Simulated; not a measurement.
Reaction (ligand exchange at the Si–C bond): `F[Si@H]1[GaH][C@@H]1[SiH3]` + `C[O][Hf]([NH2])([OH])[OH]` → `C[O][Hf]([NH2])([OH])[O][SiH3]` + `F[SiH]1[CH2][GaH]1`

Calculated with an electronic-structure code (gas phase, PBE0-D4/def2-TZVP geometries, no zero-point term in ΔE). CCSD(T)/CBS is the MP2 limit (def2-TZVPP, def2-QZVPP) plus CCSD(T) − MP2 in def2-TZVPP, frozen cores. DFT in def2-TZVPP. Elements past krypton have def2 core potentials. For Ga, Hf outer-core shells are correlated without core-valence functions, which leaves a few kJ/mol of doubt a bond. Scalar relativity is left out up to krypton. Each species was taken in one conformer, which may not be the lowest.

`F[Si@H]1[GaH][C@@H]1[SiH3]`:

```xyz
11

F    -0.286   -2.538   -1.639
Si    0.373   -1.141   -1.223
Ga   -0.159    0.986   -1.880
C    -0.487    0.015   -0.070
Si    0.105    0.338    1.651
H     1.782   -1.391   -0.837
H    -0.625    2.402   -2.315
H    -1.586    0.009   -0.121
H     1.594    0.376    1.655
H    -0.389    1.651    2.154
H    -0.322   -0.708    2.624
```

`C[O][Hf]([NH2])([OH])[OH]`:

```xyz
13

C     0.429   -1.437    1.899
O     0.414   -0.429    0.948
Hf    0.036    0.698   -0.567
N    -1.349   -0.185   -1.785
O    -0.749    2.351    0.066
O     1.659    0.901   -1.607
H     1.438   -1.852    2.008
H     0.113   -1.053    2.876
H    -0.247   -2.254    1.620
H    -2.349   -0.055   -1.729
H    -1.145   -0.798   -2.561
H    -0.848    3.145    0.580
H     2.597    0.968   -1.749
```

`C[O][Hf]([NH2])([OH])[O][SiH3]`:

```xyz
16

C     0.549   -0.905    2.795
O     0.433   -0.802    1.417
Hf    0.356   -0.587   -0.486
N    -1.041   -1.890   -1.207
O     1.999   -0.963   -1.424
O    -0.203    1.262   -0.844
Si   -0.822    2.711   -1.233
H    -0.053   -1.739    3.171
H     1.591   -1.078    3.086
H     0.206    0.014    3.283
H    -0.974   -2.381   -2.087
H    -1.902   -2.157   -0.753
H     2.922   -1.026   -1.643
H    -2.228    2.828   -0.755
H    -0.811    2.910   -2.709
H    -0.024    3.802   -0.608
```

`F[SiH]1[CH2][GaH]1`:

```xyz
8

F    -0.736   -1.065   -2.158
Si   -0.299   -0.899   -0.625
C     0.786    0.466   -0.040
Ga   -0.938    0.485    1.096
H     0.178   -2.222   -0.149
H     0.580    1.441   -0.512
H     1.855    0.374    0.145
H    -1.426    1.419    2.242
```

```json
{"level": "BHLYP-D4", "ΔE (kJ/mol)": "-97.9"}
{"level": "BHLYP", "ΔE (kJ/mol)": "-103.9"}
```

Task: What does CCSD(T)/CBS give? (Best estimate.)

Result: the program gave: -89.8 kJ/mol. The listed levels differ from it by -8.1, -14.1 kJ/mol.

Largest T1 diagnostic among the species: 0.015.

From BLYP to BHLYP (50 % exact exchange), in def2-TZVPP and without D4, ΔE moves by −7.2 kJ/mol. In def2-TZVPP, CCSD(T) changes the Hartree–Fock value by +19.6 kJ/mol (the triples alone add +2.9 kJ/mol) and MP2 changes it by +21.8 kJ/mol. The D4 term adds +6.2 kJ/mol with B3LYP and +3.1 kJ/mol with PBE0; it sums over pairs of atoms, weighted by their polarisabilities, and B3LYP, whose exchange is more repulsive, gets the larger term.

B3LYP here is the variant with VWN-RPA as its local correlation; programs differ in this.

CCSD(T)/CBS has its own doubt, a few kJ/mol and more with outer-core shells, so smaller differences from it don't rank the levels.

Wall-clock times of runs on species here (8 to 16 atoms): PBE0-D4/def2-TZVPP single point (4 runs), 2 to 5.5 s each on 2 to 4 threads, plus one NVIDIA H100 GPU for 2 of the runs; BHLYP-D4/def2-TZVPP single point (4 runs), 2.1 to 6.5 s each on 2 to 4 threads, plus one NVIDIA H100 GPU for 2 of the runs; MP2/def2-QZVPP single point (4 runs), 3.8 to 30 s each on 2 to 4 threads, plus one NVIDIA H100 GPU for 2 of the runs; CCSD(T)/def2-TZVPP single point (4 runs), 6.5 s to 3.3 min each on 2 to 4 threads, plus one NVIDIA H100 GPU for 2 of the runs; PBE0-D4/def2-TZVP relaxation (4 runs), 40 s to 2.1 min each on 2 to 4 threads, plus one NVIDIA H100 GPU for 2 of the runs; PBE0-D4/def2-TZVP vibrational analysis (4 runs), 2.5 to 4.4 min each on 2 to 4 threads, plus one NVIDIA H100 GPU for 2 of the runs. They ran on AMD EPYC 7R13 or Arm Neoverse V1 (where recorded). Some hosts and some GPUs were shared, so the times are rough. The program was a development build.
